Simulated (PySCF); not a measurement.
Isomers of C8H19P. Level of theory: PBE0-D3(BJ)/def2-SVP geometry optimisation, gas phase (PySCF). One conformer each; no zero-point energy, no entropy. No frequencies were run at this level. Point groups hold within 0.08 Å.

Task: Order them by energy at this level, lowest first, and give relative energies in kJ/mol.
A. `[CH2:1]=[P@@:2]([CH3:3])([CH2:4][CH3:5])[CH2:6][CH:7]([CH3:8])[CH3:9]` with C1–P2–C4–C5 179°, C1–P2–C6–C7 49°, P2–C6–C7–C8 -78°
B. `[CH3:1][CH2:2][CH2:3][CH2:4][P:5]([CH3:6])[CH2:7][CH2:8][CH3:9]` with C1–C2–C3–C4 180°, C2–C3–C4–P5 66°, C3–C4–P5–C6 180°, C4–P5–C7–C8 178°, P5–C7–C8–C9 178°

Result: B (0.0), A (134.8).

```
              SMILES      E (Eh)  E rel (kJ/mol)  dipole (D)  point group       A, B, C (MHz)
         CCCCP(C)CCC  -656.82763             0.0        1.13           C1  1803, 610.5, 503.0
C=[P@@](C)(CC)CC(C)C  -656.77630           134.8        3.06           C1  1776, 849.2, 737.5
```

Task: How do the relative energies change in single points at PBE0/pcSseg-1 (no added dispersion term) on the same geometries?

Result: 
| SMILES | PBE0-D3(BJ)/def2-SVP (kJ/mol) | PBE0/pcSseg-1 (kJ/mol) | shift |
| --- | --- | --- | --- |
| CCCCP(C)CCC | 0.0 | 0.0 | 0.0 |
| C=[P@@](C)(CC)CC(C)C | 134.8 | 137.5 | +2.7 |

Each column counts from its own lowest isomer. The order is unchanged; the largest shift is 2.7 kJ/mol.

Wall-clock times with 28 atoms in the input: PBE0/pcSseg-1 NMR shielding (2 runs), 55 to 58 s each; PBE0-D3(BJ)/def2-SVP geometry optimisation (2 runs), 81 s to 4.2 min each. They ran on one thread of Arm Neoverse V2 or Intel Xeon 6975P-C. Each time covers all that its run computed. The hosts were shared with other jobs.
